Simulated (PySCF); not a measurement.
Species: B(SMe2)H3, C2H9BS.
SMILES: `[H]B([H])([H])<-S(C)C`

The calculation used PySCF, TDDFT wB97X-D/def2-SVPD, vertical, gas phase, core orbitals frozen in the response. Geometry: PBE0-D3(BJ)/def2-SVP; no solvent, vibrations or thermal averaging.

Computed states:

```
state  E (eV)       f
   S1    7.08   0.016
   S2    7.58   0.011
   S3    7.89  0.0062
   S4    7.97  0.0005
   S5    8.08   0.112
   S6    8.21   0.161
   S7    8.25   0.063
   S8    8.43   0.045
   S9    8.57  0.0017
  S10    8.59   0.012
```

Broadening: Gaussians 0.25 eV wide at half height, area fixed by f = 4.319×10⁻⁹ ∫ε dν̃. The width is an assumption, not a result. The curve ends short of the highest state used, and states not computed would add to its high-energy end.

Question: Give the broadened spectrum and its maxima.

Answer: 
λ (nm), ε (L mol⁻¹ cm⁻¹) and a bar:
```
    155.2      11089 ##############################
    155.9       7603 #####################
    156.6       4931 #############
    157.2       3285 #########
    157.9       2007 #####
    158.6       1254 ###
    159.3        867 ##
    160.0        731 ##
    160.7        763 ##
    161.4        893 ##
    162.1       1052 ###
    162.8       1175 ###
    163.5       1213 ###
    164.1       1164 ###
    164.8       1023 ###
    165.5        823 ##
    166.2        610 ##
    166.9        420 #
    167.6        278 #
    168.3        197 #
    169.0        180 
    169.7        230 #
    170.3        328 #
    171.0        507 #
    171.7        745 ##
    172.4       1022 ###
    173.1       1299 ####
    173.8       1532 ####
    174.5       1677 #####
    175.2       1708 #####
    175.9       1621 ####
    176.5       1466 ####
    177.2       1225 ###
    177.9        958 ###
    178.6        703 ##
    179.3        484 #
    180.0        313 #
    180.7        191 #
    181.4        110 
    182.1         60 
    182.7         34 
    183.4         17 
    184.1          8 
    184.8          3
```

Maxima: 175 nm (7.08 eV), ε about 1700, made up of S1 (100%); 163 nm (7.59 eV), ε about 1200, made up of S2 (99%) (ε in L mol⁻¹ cm⁻¹; maxima over ε = 5, shares over 10%). At its high-energy end, 7.99 eV, the curve is still rising (ε about 11000, from S5 and S6).

Question: Does any computed singlet lie in the visible range?

Answer: No computed singlet lies in the visible range (380 to 750 nm); the lowest, at 175 nm, stands 3.82 eV above its violet end (3.26 eV).

Question: Coming from long wavelengths, where does ε first pass 100 L mol⁻¹ cm⁻¹?

Answer: At about 182 nm (6.83 eV), 0.25 eV below S1.

Question: What would ε be at 7.08 eV, the highest of these maxima, with half the width (0.125 eV)?

Answer: About 3420 L mol⁻¹ cm⁻¹ against 1710, a factor of about 2.00; a lone state at its own centre would give exactly 2.

Run time: the TDDFT wB97X-D/def2-SVPD run behind this (13 atoms in its input) took 47 s on one thread of AMD EPYC, with a peak memory of 0.75 GiB. The host was shared with other jobs.
